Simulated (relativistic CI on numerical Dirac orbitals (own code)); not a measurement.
Electric-dipole transitions in Bk⁷¹⁺

Method of calculation: Dirac-Coulomb-Breit CI, orbitals from a KLI potential per configuration, a model potential for QED, unscaled Slater integrals (own radial code, finite nucleus).

Configuration list (outside the closed core [Ne]): 3s²3p⁶3d⁸, 3s²3p⁵3d⁹, 3s²3p⁴3d¹⁰, 3s3p⁶3d⁹, 3p⁶3d¹⁰, 3s3p⁵3d¹⁰, 3s²3p⁶3d⁷4s, 3s²3p⁶3d⁷4p, 3s²3p⁴3d⁹4s, 3s²3p⁶3d⁷4d, 3s²3p⁵3d⁸4s, 3s²3p⁴3d⁹4p, 3s²3p⁶3d⁷4f, 3s²3p⁴3d⁹4d, 3s²3p⁵3d⁸4p, 3s²3p⁶3d⁶4s², 3s3p⁵3d⁹4s, 3s²3p⁵3d⁸4d, 3s²3p⁶3d⁶4s4p, 3s3p⁵3d⁹4p, 3s²3p⁵3d⁸4f, 3s3p⁶3d⁸4s, 3s²3p⁶3d⁷5s, 3s²3p⁶3d⁶4s4d, 3s²3p⁶3d⁶4p², 3s3p⁵3d⁹4d, 3s²3p⁵3d⁷4s², 3s²3p⁶3d⁷5p, 3p⁶3d⁹4s, 3s²3p⁶3d⁶4p4d, 3s²3p⁶3d⁷5d, 3s3p⁶3d⁸4p, 3s²3p⁵3d⁷4s4p, 3s²3p⁶3d⁷5f, 3s²3p⁶3d⁷5g, 3p⁶3d⁹4p. Levels of other configurations are missing.

```tsv
λ vac (nm)	Lower	Upper	A (s⁻¹)	gf	Branching (%)
0.28459	3s²3p⁶3d⁸ ³F4 [1]	3s²3p⁶3d⁷4f ³G°5 [390]	6.79e+14	9.06e+00	99.9
0.28511	3s²3p⁶3d⁸ ¹D2 [2]	3s²3p⁶3d⁷4f ¹F°3 [395]	7.96e+14	6.79e+00	98.9
0.28531	3s²3p⁶3d⁸ ³F4 [1]	3s²3p⁶3d⁷4f ³F°4 [380]	3.23e+14	3.55e+00	99.9
0.28553	3s²3p⁶3d⁸ ³F4 [1]	3s²3p⁶3d⁷4f ³G°5 [376]	2.03e+14	2.73e+00	99.8
0.28595	3s²3p⁶3d⁸ ¹D2 [2]	3s²3p⁶3d⁷4f ¹D°2 [385]	3.30e+14	2.02e+00	99.9
0.28597	3s²3p⁶3d⁸ ³F4 [1]	3s²3p⁶3d⁷4f ³F°4 [365]	3.36e+14	3.71e+00	99.9
0.28651	3s²3p⁶3d⁸ ¹D2 [2]	3s²3p⁶3d⁷4f ³D°2 [374]	1.97e+14	1.21e+00	99.8
0.28677	3s²3p⁶3d⁸ ¹D2 [2]	3s²3p⁶3d⁷4f ³P°1 [367]	4.74e+14	1.75e+00	97.8
0.28701	3s²3p⁶3d⁸ ³F4 [1]	3s²3p⁶3d⁷4f ³D°3 [340]	1.88e+14	1.62e+00	98.6
0.31560	3s²3p⁶3d⁸ ³F4 [1]	3s²3p⁵3d⁸4s ³F°4 [125]	5.33e+13	7.16e-01	92.6
0.31621	3s²3p⁶3d⁸ ¹G4 [6]	3s²3p⁵3d⁸4s ¹H°5 [232]	8.01e+13	1.32e+00	97.6
0.31775	3s²3p⁶3d⁸ ³F4 [1]	3s²3p⁵3d⁸4s ³G°5 [117]	8.00e+13	1.33e+00	99.4
0.32924	3s²3p⁶3d⁸ ³F4 [1]	3s²3p⁶3d⁷4p ³F°4 [95]	5.06e+13	7.40e-01	91.4
0.34700	3s²3p⁶3d⁸ ³F4 [1]	3s²3p⁶3d⁷4p ³G°5 [72]	3.75e+13	7.45e-01	99.7
0.69631	3s²3p⁶3d⁸ ¹G4 [6]	3s²3p⁵3d⁹ ³F°3 [21]	3.50e+13	1.78e+00	67.1
0.76047	3s²3p⁵3d⁹ ³F°4 [10]	3s3p⁶3d⁹ ³D3 [24]	3.44e+13	2.09e+00	65.6
1.5384	3s²3p⁶3d⁸ ³F4 [1]	3s²3p⁵3d⁹ ³D°3 [12]	5.91e+12	1.47e+00	91.1
1.8622	3s²3p⁶3d⁷4p ³G°5 [39]	3s²3p⁶3d⁷4d ³H6 [137]	6.32e+12	4.27e+00	99.0
2.0358	3s²3p⁶3d⁷4s ⁵F5 [30]	3s²3p⁶3d⁷4p ⁵G°6 [92]	5.28e+12	4.27e+00	100.0
2.0454	3s²3p⁶3d⁷4s ³H6 [51]	3s²3p⁶3d⁷4p ³I°7 [158]	5.30e+12	4.98e+00	100.0
```

Terms are leading LS components. Brackets give the number of a level in order of energy, since labels repeat. The list gives strong lines, with weight on those to low levels, without lines whose two gauges differ by over a factor of 2.5, among the lowest 400 of 7795 levels, so that lines to higher ones, which can be the strongest, are missing. Levels whose partners in the same complex of configurations lie outside the list can be far off, and so can their lines. Rates are taken at the computed energies, electric ones in the length gauge.

At this charge energies of transitions that change n are usually good to better than 1 %, and those within a shell (Δn = 0) to a few per cent.

LS names give the leading component of a level, which can be under half, so a name can repeat, a term be missing and a line seem to break the LS rules.

The run behind this took 15 s (wall time) on one thread (processor not recorded).
